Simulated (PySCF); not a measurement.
# Dipole polarisabilities along the halogens, charge +1

Calculated with PySCF 2.14 for the ground configurations, without spin-orbit coupling: coupled response for Hartree-Fock and DFT. Mean α in bohr³, C₆ of like pairs in atomic units.

| species | α UHF | α PBE | α PBE0 | C₆ UHF | C₆ PBE | C₆ PBE0 |
| --- | --- | --- | --- | --- | --- | --- |
| F⁺ [He] 2s2 2p4 (aug-cc-pVQZ with one added diffuse shell each of s, p, d, f, g type, non-relativistic) | 1.724 | 1.891 | 1.829 | 3.141 | 3.544 | 3.398 |
| Cl⁺ [Ne] 3s2 3p4 (aug-cc-pV(Q+d)Z with one added diffuse shell each of s, p, d, f, g type, non-relativistic) | 8.566 | 8.828 | 8.682 | 40.41 | 41.87 | 41.02 |
| Br⁺ [Ar] 3d10 4s2 4p4 (aug-cc-pVQZ-PP with one added diffuse shell each of s, p, d, f, g type with ECP10MDF, ECP) | 12.30 | 12.84 | 12.57 | 75.76 | 79.76 | 77.70 |
| I⁺ [Kr] 4d10 5s2 5p4 (aug-cc-pVQZ-PP with one added diffuse shell each of s, p, d, f, g type with ECP28MDF, ECP) | 20.11 | 20.67 | 20.29 | 171.9 | 177.1 | 173.3 |
| At⁺ [Xe] 4f14 5d10 6s2 6p4 (aug-cc-pVQZ-PP with one added diffuse shell each of s, p, d, f, g type with ECP60MDF, ECP) | 23.64 | 24.63 | 24.07 | 233.8 | 244.6 | 238.2 |

The values depend on the diffuse functions of the basis.
